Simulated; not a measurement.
```yaml
crystal:
  periodic: [false, false, false]
  atoms:
    - {symbol: Os, position_ang: [-0.104638, 0.039366, -0.001197]}
    - {symbol: C, position_ang: [0.576507, 0.645608, 1.262314]}
    - {symbol: C, position_ang: [0.685831, -0.338042, 1.179666]}
    - {symbol: C, position_ang: [-0.046132, -0.749250, 1.083908]}
    - {symbol: C, position_ang: [-0.691799, -0.190176, 1.176743]}
    - {symbol: C, position_ang: [-0.358016, 0.719752, 1.370379]}
    - {symbol: H, position_ang: [0.922055, 1.228753, 1.243878]}
    - {symbol: H, position_ang: [1.289211, -0.630400, 1.082535]}
    - {symbol: H, position_ang: [-0.114316, -1.639351, 1.247310]}
    - {symbol: H, position_ang: [-1.550106, -0.405286, 1.238220]}
    - {symbol: H, position_ang: [-0.696235, 1.178540, 1.238645]}
    - {symbol: C, position_ang: [-0.639490, 0.289674, -1.216400]}
    - {symbol: Cl, position_ang: [-1.861638, 0.712392, -1.296342]}
    - {symbol: C, position_ang: [-0.508218, -0.590080, -1.129795]}
    - {symbol: C, position_ang: [0.491346, -0.619015, -1.019918]}
    - {symbol: C, position_ang: [0.850279, 0.225867, -1.015065]}
    - {symbol: C, position_ang: [0.068050, 0.740524, -1.309256]}
    - {symbol: H, position_ang: [-0.849429, -1.281377, -1.184470]}
    - {symbol: H, position_ang: [0.778911, -1.363399, -1.120960]}
    - {symbol: H, position_ang: [1.360660, 0.367755, -0.951870]}
    - {symbol: H, position_ang: [0.110669, 1.628521, -1.365601]}
basis:
  gaussian: {orbitals: def2-TZVP, fitting: {mean_field: def2-universal-jkfit}}
total_charge: 1
magnetization: {spin_polarized: true, initial_magnetization: 1}
hamiltonian: {xc: {name: r2SCAN0}}
scf: {omitted_lower_state_checks: [starts]}
output: {forces: true}
```

```sh
$ dft run in.yaml --threads 2 --pin off --events-out ev --progress --plain --max-ram 32768MiB --backend cuda --devices 0, --max-vram 18GiB
```

It prints (some lines left out):

```
Functional definition: r2SCAN0
1267 factors; integrals over basis functions are off by at most 2.8e-1 eV
mean field evaluation 1: about -24848.1436 eV, gradient 3.0e2 eV
mean field evaluation 2: about -19509.5036 eV, gradient 1.1e3 eV
mean field evaluation 4: about -25151.2002 eV, gradient 8.1e1 eV
mean field evaluation 8: about -25172.9894 eV, gradient 1.8e0 eV
mean field evaluation 16: about -25172.9880 eV, gradient 3.2e-3 eV
mean field -25172.98803115 eV, -925.0902472808 hartree, gradient 3.1e-5 eV, S^2 0.753840; 0 other end points of the search recorded, 0 dependent functions left out
reference -25172.98804609 eV, -925.0902478298 hartree; 51, 50 occupied and 390, 391 virtual orbitals, 1267 factors
Total energy: -25172.98804609 eV, -925.0902478298 hartree
Atom 0 at    -0.104638     0.039366    -0.001197 Å, force   -20.057906    62.857524    33.168208 eV/Å
Atom 1 at     0.576507     0.645608     1.262314 Å, force    52.358002    22.373871    24.211276 eV/Å
Atom 2 at     0.685831    -0.338042     1.179666 Å, force   106.721859    15.326129    41.720784 eV/Å
Atom 3 at    -0.046132    -0.749250     1.083908 Å, force   -21.758661  -174.813730    29.617460 eV/Å
Atom 4 at    -0.691799    -0.190176     1.176743 Å, force  -134.800966    13.395473    60.740871 eV/Å
Atom 5 at    -0.358016     0.719752     1.370379 Å, force   -10.777241     3.920627    60.318301 eV/Å
Atom 6 at     0.922055     1.228753     1.243878 Å, force    29.564077    43.120016    -1.266866 eV/Å
Atom 7 at     1.289211    -0.630400     1.082535 Å, force    47.084792   -22.503565    -6.133057 eV/Å
Atom 8 at    -0.114316    -1.639351     1.247310 Å, force    -1.079991   -10.483255     0.762728 eV/Å
Atom 9 at    -1.550106    -0.405286     1.238220 Å, force   -12.475379    -2.973172     0.717224 eV/Å
Atom 10 at    -0.696235     1.178540     1.238645 Å, force   -53.904746    75.119768   -16.693798 eV/Å
Atom 11 at    -0.639490     0.289674    -1.216400 Å, force  -127.768839    28.580353   -55.170417 eV/Å
Atom 12 at    -1.861638     0.712392    -1.296342 Å, force   -38.859921    14.611404    -3.966013 eV/Å
Atom 13 at    -0.508218    -0.590080    -1.129795 Å, force   -37.179178  -105.847769   -44.802729 eV/Å
Atom 14 at     0.491346    -0.619015    -1.019918 Å, force    40.599631  -102.559607   -36.234808 eV/Å
Atom 15 at     0.850279     0.225867    -1.015065 Å, force    -5.607074    19.216100   -34.577636 eV/Å
Atom 16 at     0.068050     0.740524    -1.309256 Å, force    68.796035   118.162550   -59.467934 eV/Å
Atom 17 at    -0.849429    -1.281377    -1.184470 Å, force   -14.451689   -23.729401    -3.352223 eV/Å
Atom 18 at     0.778911    -1.363399    -1.120960 Å, force    10.117872   -20.406640    -1.763916 eV/Å
Atom 19 at     1.360660     0.367755    -0.951870 Å, force   122.922057    34.785821    13.410528 eV/Å
Atom 20 at     0.110669     1.628521    -1.365601 Å, force     0.557265    11.847502    -1.237984 eV/Å
Dipole moment:     0.263731    -0.147210     0.007014 e Å
Checks for a lower state left out: starts
```

Task: Something in this input is off. What?

Result: The geometry is squeezed to about two thirds of its size. The run converged. The result belongs to that input, not to the species as meant.

Time and hardware: the calculation behind this (21 atoms in its input) took 9 s (wall time) on one NVIDIA H100 GPU, with 2 threads of AMD EPYC 7R13. The host and GPU were shared, and the program was a development build.
